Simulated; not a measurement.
Reactions of CH₅AlBF, SMILES `C[B](F)[AlH2]`.

Gas-phase electronic energies from the program, PBE0-D4/def2-TZVP geometries. CCSD(T)/CBS is the MP2 limit (def2-TZVPP, def2-QZVPP) plus CCSD(T) − MP2 in def2-TZVPP, frozen cores. This one scheme is used for every species. Functionals use def2-TZVPP. B3LYP here is the variant with VWN-RPA as its local correlation; programs differ in this. def2 core potentials past Kr. For Se, W outer-core shells are correlated without core-valence functions, which leaves a few kJ/mol of doubt a bond. Scalar relativity is left out up to krypton. One conformer a species, not always the lowest.

```json
{"reaction": "`C[B](F)[AlH2]` + `[OH][AlH2]` → `F[B]([AlH2])[O][AlH2]` + CH₄", "HF/CBS(def2) (eV)": "-1.80", "B3LYP-D4 (eV)": "-1.70", "ωB97M-V (eV)": "-1.65"}
{"reaction": "`C[B](F)[AlH2]` + CH₃OH → `CO[B](C)[AlH2]` + H–F", "HF/CBS(def2) (eV)": "0.23", "B3LYP-D4 (eV)": "0.02", "ωB97M-V (eV)": "0.04"}
{"reaction": "`C[B](F)[AlH2]` + `BBO` → `BB[O][AlH2]` + `CBF`", "HF/CBS(def2) (eV)": "-2.12", "B3LYP-D4 (eV)": "-1.94", "ωB97M-V (eV)": "-1.92"}
{"reaction": "`C[B](F)[AlH2]` + `N[Si](F)(F)F` → `CN[Si](F)(F)F` + `F[BH][AlH2]`", "HF/CBS(def2) (eV)": "0.90", "B3LYP-D4 (eV)": "0.97", "ωB97M-V (eV)": "1.02"}
{"reaction": "`C[B](F)[AlH2]` + `C[SeH]` → `C[Se]B(C)F` + `[AlH3]`", "HF/CBS(def2) (eV)": "-1.10", "B3LYP-D4 (eV)": "-1.15", "ωB97M-V (eV)": "-1.17"}
{"reaction": "`C[B](F)[AlH2]` + H–F → `F[B](F)[AlH2]` + CH₄", "HF/CBS(def2) (eV)": "-1.92", "B3LYP-D4 (eV)": "-1.78", "ωB97M-V (eV)": "-1.76"}
{"reaction": "`C[B](F)[AlH2]` + H₂O → `CB(O)F` + `[AlH3]`", "HF/CBS(def2) (eV)": "-2.18", "B3LYP-D4 (eV)": "-1.99", "ωB97M-V (eV)": "-2.03"}
{"reaction": "`C[B](F)[AlH2]` + `[OH][W]([F])(=[S])=[S]` → `C[O][W]([F])(=[S])=[S]` + `F[BH][AlH2]`", "HF/CBS(def2) (eV)": "0.83", "B3LYP-D4 (eV)": "0.92", "ωB97M-V (eV)": "1.02"}
```

Q: Give the CCSD(T)/CBS values in the same order. (An estimate is asked.)

A: Computed: -1.64, -0.03, -1.91, 1.00, -1.19, -1.69, -1.93, 0.99 eV.

Largest T1 diagnostic: 0.022, for `[OH][W]([F])(=[S])=[S]`.

Wall-clock times of runs on species here (2 to 13 atoms): PBE0-D4/def2-TZVPP single point (21 runs), 0.15 to 6 s each; wB97M-V/def2-TZVPP single point (21 runs), 0.55 to 23 s each; MP2/def2-QZVPP single point (13 runs), 6 to 51 s each; PBE0-D4/def2-TZVP vibrational analysis (20 runs), 0.8 s to 5.4 min each. They ran on 2 to 8 threads of various AMD EPYC and Arm Neoverse processors (where recorded). Some hosts were shared, and the program was a development build.
